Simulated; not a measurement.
The numbers below are computed, except where a source is named.
Rg, 111 electrons, occupied as [Rn] 5f14 6d10 7s1 (a chosen configuration; the ground configuration is not known). Code: a radial shooting solver on a logarithmic mesh with Libxc functionals. Model: Dirac Kohn-Sham, PBE, spin-unpolarised, spherical densities, point nucleus.

Spin-orbit splittings of the eigenvalues, e(l+1/2) - e(l-1/2), with zeta = 2 splitting/(2l+1) and mean radii in bohr:

| shell | occ. | splitting (eV) | zeta (eV) | <r> j=l-1/2 | <r> j=l+1/2 |
|---|---|---|---|---|---|
| 2p | 6 | 10360 | 6904 | 0.03180 | 0.04509 |
| 3p | 6 | 2500 | 1667 | 0.1002 | 0.1239 |
| 3d | 10 | 429.2 | 171.7 | 0.1056 | 0.1121 |
| 4p | 6 | 709.3 | 472.8 | 0.2282 | 0.2716 |
| 4d | 10 | 114.9 | 45.95 | 0.2631 | 0.2746 |
| 4f | 14 | 33.64 | 9.613 | 0.2540 | 0.2594 |
| 5p | 6 | 201.1 | 134.1 | 0.4696 | 0.5553 |
| 5d | 10 | 28.42 | 11.37 | 0.5889 | 0.6148 |
| 5f | 14 | 5.815 | 1.662 | 0.7236 | 0.7414 |
| 6p | 6 | 40.20 | 26.80 | 1.022 | 1.267 |
| 6d | 10 | 2.718 | 1.087 | 1.762 | 1.946 |

Timing: the calculation behind this took 0.23 s of wall time on one thread (processor not recorded).
